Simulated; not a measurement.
Results of a calculation; reference values are marked as such.
Problem. All-electron atom: Fm86+ in [Ne] 3s2 3p2. Code: a radial shooting solver on a logarithmic mesh with Libxc functionals. Model: Dirac Kohn-Sham, relativistic LDA (MacDonald-Vosko exchange, VWN5 correlation), spin-unpolarised, spherical densities, finite nucleus; open shells fill j = l - 1/2 first; Fermi nuclear charge, rms radius 5.89 fm (estimated from 0.836 A^(1/3) + 0.57 fm). Some entries of the table are withheld. Estimate them.

| orbital | occ. | eigenvalue (eV) | <r> (bohr) |
|---|---|---|---|
| 1s1/2 | 2 | -149740.3 | (1) |
| 2s1/2 | 2 | -35635.11 | (2) |
| 2p1/2 | 2 | (3) | (4) |
| 2p3/2 | 4 | (5) | (6) |
| 3s1/2 | 2 | (7) | 0.1218 |
| 3p1/2 | 2 | -14095.89 | 0.1128 |
| 3p3/2 | 0 | -12475.35 | 0.1293 |

Solution. 
(1) 1s1/2 <r> (bohr): 0.01207
(2) 2s1/2 <r> (bohr): 0.04926
(3) 2p1/2 eigenvalue (eV): -34900.09
(4) 2p1/2 <r> (bohr): 0.03932
(5) 2p3/2 eigenvalue (eV): -29026.32
(6) 2p3/2 <r> (bohr): 0.05029
(7) 3s1/2 eigenvalue (eV): -14362.26

Run time: the run behind this took 0.04 s (wall time) on one thread (processor not recorded).
